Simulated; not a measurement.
Reaction (redistribution): `CB(O[SiH3])O[SiH3]` + `C=C[Si](N)(O)Cl` → `CB(N)O[SiH3]` + `C=C[Si](O)(Cl)O[SiH3]`

Computed with an electronic-structure code on PBE0-D4/def2-TZVP structures; ΔE is electronic, products minus reactants. CCSD(T)/CBS adds triple-zeta CCSD(T) − MP2 to the extrapolated MP2 energy (def2 sets, frozen cores). DFT in def2-TZVPP. B3LYP here is the variant with VWN-RPA as its local correlation; programs differ in this. One conformer a species, not always the lowest.

`CB(O[SiH3])O[SiH3]`:

Z-matrix (Å, degrees):
```
C
B 1 1.567
H 1 1.097 2 108.9
H 1 1.091 2 112.2 3 -118.0
H 1 1.091 2 112.3 3 118.0
O 2 1.366 1 119.3 3 90.7
O 2 1.365 1 119.3 3 -88.0
Si 6 1.641 2 142.0 1 -166.5
Si 7 1.641 2 142.1 1 -170.2
H 8 1.484 6 109.9 2 -96.7
H 8 1.488 6 110.7 2 24.3
H 8 1.482 6 107.7 2 143.8
H 9 1.482 7 107.7 2 144.0
H 9 1.484 7 109.9 2 -96.5
H 9 1.488 7 110.7 2 24.5
```

`C=C[Si](N)(O)Cl`:

Z-matrix (Å, degrees):
```
Si
C 1 1.848
O 1 1.638 2 114.5
N 1 1.704 2 108.9 3 122.1
Cl 1 2.060 2 107.3 3 -113.6
C 2 1.331 1 123.0 3 -103.3
H 2 1.088 1 118.4 3 76.1
H 3 0.959 1 115.8 2 58.0
H 4 1.008 1 118.4 2 -168.1
H 4 1.008 1 119.4 2 52.0
H 6 1.086 2 121.5 1 -0.4
H 6 1.087 2 122.2 1 179.5
```

`CB(N)O[SiH3]`:

Cartesian coordinates in Å:
```
C 1.062 -0.997 0.370
B -0.410 -0.441 0.458
N -1.395 -1.060 1.238
O -0.791 0.691 -0.238
Si 0.013 1.704 -1.243
H 1.784 -0.242 0.699
H 1.226 -1.894 0.971
H 1.324 -1.241 -0.665
H -2.335 -0.707 1.294
H -1.226 -1.886 1.782
H 0.528 0.977 -2.436
H -0.944 2.748 -1.681
H 1.162 2.347 -0.550
```

`C=C[Si](O)(Cl)O[SiH3]`:

Z-matrix (Å, degrees):
```
Si
C 1 1.834
Cl 1 2.067 2 110.9
O 1 1.627 2 108.5 3 118.3
O 1 1.620 2 110.1 3 -118.2
C 2 1.330 1 122.5 3 115.8
H 2 1.088 1 118.5 3 -63.9
H 4 0.958 1 118.5 2 -160.4
Si 5 1.642 1 144.1 2 130.1
H 6 1.086 2 122.0 1 -179.9
H 6 1.086 2 121.6 1 0.4
H 9 1.484 5 110.3 1 -60.2
H 9 1.483 5 107.4 1 -179.8
H 9 1.485 5 110.2 1 60.8
```

```json
{"level": "PBE-D4", "ΔE (kcal/mol)": "-11.9", "difference from CCSD(T)/CBS": "0.8"}
{"level": "r2SCAN-D4", "ΔE (kcal/mol)": "-12.6", "difference from CCSD(T)/CBS": "0.1"}
{"level": "PBE0-D4", "ΔE (kcal/mol)": "-12.3", "difference from CCSD(T)/CBS": "0.4"}
{"level": "B3LYP-D4", "ΔE (kcal/mol)": "-12.6", "difference from CCSD(T)/CBS": "0.1"}
{"level": "ωB97X-V", "ΔE (kcal/mol)": "-12.5", "difference from CCSD(T)/CBS": "0.2"}
{"level": "ωB97M-V", "ΔE (kcal/mol)": "-12.5", "difference from CCSD(T)/CBS": "0.2"}
{"level": "B2PLYP", "ΔE (kcal/mol)": "-12.9", "difference from CCSD(T)/CBS": "-0.2"}
{"level": "PBE", "ΔE (kcal/mol)": "-12.1", "difference from CCSD(T)/CBS": "0.6"}
{"level": "r2SCAN", "ΔE (kcal/mol)": "-12.6", "difference from CCSD(T)/CBS": "0.1"}
{"level": "PBE0", "ΔE (kcal/mol)": "-12.4", "difference from CCSD(T)/CBS": "0.3"}
{"level": "B3LYP", "ΔE (kcal/mol)": "-12.9", "difference from CCSD(T)/CBS": "-0.2"}
{"level": "HF/def2-TZVPP", "ΔE (kcal/mol)": "-13.2", "difference from CCSD(T)/CBS": "-0.5"}
{"level": "MP2/def2-TZVPP", "ΔE (kcal/mol)": "-13.1", "difference from CCSD(T)/CBS": "-0.4"}
{"level": "SCS-MP2/def2-TZVPP", "ΔE (kcal/mol)": "-13.2", "difference from CCSD(T)/CBS": "-0.5"}
{"level": "CCSD/def2-TZVPP", "ΔE (kcal/mol)": "-12.9", "difference from CCSD(T)/CBS": "-0.2"}
{"level": "CCSD(T)/def2-TZVPP", "ΔE (kcal/mol)": "-12.7", "difference from CCSD(T)/CBS": "0.0"}
{"level": "HF/def2-QZVPP", "ΔE (kcal/mol)": "-13.3", "difference from CCSD(T)/CBS": "-0.6"}
{"level": "MP2/def2-QZVPP", "ΔE (kcal/mol)": "-13.1", "difference from CCSD(T)/CBS": "-0.4"}
{"level": "SCS-MP2/def2-QZVPP", "ΔE (kcal/mol)": "-13.2", "difference from CCSD(T)/CBS": "-0.5"}
{"level": "HF/CBS(def2)", "ΔE (kcal/mol)": "-13.3", "difference from CCSD(T)/CBS": "-0.6"}
{"level": "MP2/CBS(def2)", "ΔE (kcal/mol)": "-13.0", "difference from CCSD(T)/CBS": "-0.3"}
{"level": "CCSD/CBS(def2)", "ΔE (kcal/mol)": "-12.8", "difference from CCSD(T)/CBS": "-0.1"}
{"level": "CCSD(T)/CBS", "ΔE (kcal/mol)": "-12.7", "difference from CCSD(T)/CBS": "0"}
```

Largest T1 diagnostic among the species: 0.012.

CCSD(T)/CBS has its own doubt, a few kJ/mol and more with outer-core shells, so smaller differences from it don't rank the levels.

Wall-clock times of runs on species here (12 to 15 atoms): PBE0-D4/def2-TZVPP single point (4 runs), 1.8 to 4.5 s each on 2 to 4 threads, plus one NVIDIA H100 GPU for 3 of the runs; B3LYP-D4/def2-TZVPP single point (4 runs), 2.4 to 5.5 s each on 2 to 4 threads, plus one NVIDIA H100 GPU for 3 of the runs; wB97X-V/def2-TZVPP single point (4 runs), 3.1 to 8.5 s each on 2 to 4 threads, plus one NVIDIA H100 GPU for 3 of the runs; wB97M-V/def2-TZVPP single point (4 runs), 3.4 to 12 s each on 2 to 4 threads, plus one NVIDIA H100 GPU for 3 of the runs; CCSD(T)/def2-TZVPP single point (4 runs), 5.5 s to 3.3 min each on 2 to 4 threads, plus one NVIDIA H100 GPU for 3 of the runs; PBE0-D4/def2-TZVP vibrational analysis, 2.8 min on 4 threads. The processor was AMD EPYC 7R13 (where recorded). Some hosts and some GPUs were shared, so the times are rough. The program was a development build.
